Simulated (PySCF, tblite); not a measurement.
Isomers of C3H12N2Si, one GFN2-xTB conformer each. Single-point energies are computed at PBE0/pcSseg-1 (PySCF, gas phase, no added dispersion term), electronic only.

Question: Rank them by PBE0/pcSseg-1 energy, lowest first (kJ/mol).
A. `[CH3:1][CH2:2][N:3]([CH3:4])[NH:5][SiH3:6]` with C1–C2–N3–C4 173°, C2–N3–N5–Si6 -70°
B. `[CH3:1][N:2]([NH2:3])[SiH:4]([CH3:5])[CH3:6]` with C1–N2–N3–H 63° and -55°, C1–N2–Si4–C5 -166°
C. `[CH3:1][CH2:2][N:3]([SiH3:4])[NH:5][CH3:6]` with C1–C2–N3–Si4 -83°, C2–N3–N5–C6 -107°

Answer: B (0.0), A (96.4), C (104.3).

As drawn, the lowest has an Si–C bond, which the highest lacks. Neighbours about 10 kJ/mol apart or less (CCN(C)N[SiH3] and CCN([SiH3])NC) can change places with a better method, another conformer or zero-point energy. GFN2-xTB itself gives, in the same order: 75.0, 0.0, 7.5. GFN2-xTB puts CCN(C)N[SiH3] lowest instead; measured from each level's own lowest isomer, the values differ by up to 96.8 kJ/mol (CCN([SiH3])NC: 7.5 against 104.3).

Q: Which frontier levels, dipoles and rotational constants go with these structures?

A: 
| SMILES | HOMO (eV, PBE0/pcSseg-1) | LUMO (eV) | dipole (D) | A, B, C (MHz) |
| --- | --- | --- | --- | --- |
| CN(N)[SiH](C)C | -6.35 | 1.27 | 1.71 | 3431, 2327, 1532 |
| CCN(C)N[SiH3] | -6.32 | 0.68 | 0.53 | 3629, 2048, 1523 |
| CCN([SiH3])NC | -6.37 | 0.77 | 0.57 | 2828, 2525, 1664 |

Q: What happens when harmonic zero-point energies from GFN2-xTB frequencies are added?

A: 
```tsv
SMILES	ZPE (kJ/mol)	electronic (kJ/mol)	with ZPE (kJ/mol)
CN(N)[SiH](C)C	396.2	0.0	0.0
CCN(C)N[SiH3]	387.9	96.4	88.1
CCN([SiH3])NC	390.0	104.3	98.1
```

The zero-point energies span 8.3 kJ/mol. The order is unchanged.

Wall time of the runs with 18 atoms in the input, where recorded: PBE0/pcSseg-1 NMR shielding in PySCF (3 runs), 21 to 72 s each. They ran on one thread of Arm Neoverse N1 (where recorded). The times give a sense of scale. Some hosts were shared with other jobs.
